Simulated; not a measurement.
Results of a calculation; reference values are marked as such.
Sg3+, 103 electrons, occupied as [Rn] 5f14 6d3 (the NIST ground configuration).

Level of theory: Dirac Kohn-Sham, BLYP, spin-unpolarised, spherical densities, finite nucleus; open shells fill j = l - 1/2 first; Fermi nuclear charge, rms radius 5.97 fm (estimated from 0.836 A^(1/3) + 0.57 fm) (a radial shooting solver on a logarithmic mesh with Libxc functionals).

Energy parts (eV):
| part | energy |
|---|---|
| total | -1108739.46 |
| kinetic | 1495520.52 |
| electron-nucleus | -2987224.03 |
| Hartree | 400098.57 |
| exchange-correlation | -17134.52 |

Orbitals (lengths in bohr, moments of r in powers of bohr; r(90%) holds 90 % of the orbital's charge):
| orbital | occ. | eigenvalue (eV) | r(90%) |
|---|---|---|---|
| 1s1/2 | 2 | -165155.2 | 0.0205 |
| 2s1/2 | 2 | -32701.26 | 0.0718 |
| 2p1/2 | 2 | -31771.76 | 0.0611 |
| 2p3/2 | 4 | -23799.33 | 0.0775 |
| 3s1/2 | 2 | -8635.718 | 0.175 |
| 3p1/2 | 2 | -8190.677 | 0.167 |
| 3p3/2 | 4 | -6287.657 | 0.197 |
| 3d3/2 | 4 | -5589.416 | 0.175 |
| 3d5/2 | 6 | -5242.482 | 0.183 |
| 4s1/2 | 2 | -2400.456 | 0.362 |
| 4p1/2 | 2 | -2187.467 | 0.361 |
| 4p3/2 | 4 | -1657.603 | 0.418 |
| 4d3/2 | 4 | -1323.927 | 0.417 |
| 4d5/2 | 6 | -1233.618 | 0.432 |
| 4f5/2 | 6 | -794.2655 | 0.418 |
| 4f7/2 | 8 | -768.3513 | 0.426 |
| 5s1/2 | 2 | -601.8843 | 0.714 |
| 5p1/2 | 2 | -510.0986 | 0.735 |
| 5p3/2 | 4 | -365.5002 | 0.854 |
| 5d3/2 | 4 | -231.5202 | 0.936 |
| 5d5/2 | 6 | -210.5117 | 0.976 |
| 5f5/2 | 6 | -58.1600 | 1.32 |
| 5f7/2 | 8 | -54.4524 | 1.36 |
| 6s1/2 | 2 | -116.7562 | 1.53 |
| 6p1/2 | 2 | -86.9838 | 1.69 |
| 6p3/2 | 4 | -61.7073 | 2.06 |
| 6d3/2 | 3 | -29.7317 | 2.90 |
| 6d5/2 | 0 | -27.8975 | 3.06 |
| 7s1/2 | 0 | -29.6355 | 3.66 |
| 7p1/2 | 0 | -22.9763 | 4.22 |
| 7p3/2 | 0 | -19.3038 | 4.88 |

The highest occupied level is 6d3/2 at -29.732 eV. For comparison, the ionisation energy in NIST's Atomic Spectra Database is 35.5 eV (semi-empirical). In exact Kohn-Sham theory the highest level is minus the ionisation energy, but local and semilocal functionals leave it too shallow, through self-interaction and a potential that decays too fast; potentials with the right tail come closer. Summed over all electrons, <r^2> = 51.29 bohr^2, which gives a Langevin (diamagnetic) susceptibility term of -40.6 x 10^-6 cm^3/mol. The electron density at the nucleus is 2.053e+07 e/bohr^3.

Beside tabulated values, note that spin-unpolarised runs miss the spin-polarisation part of the exchange energy of open shells.

The run behind this needed 0.18 s (wall time) on one thread (processor not recorded).
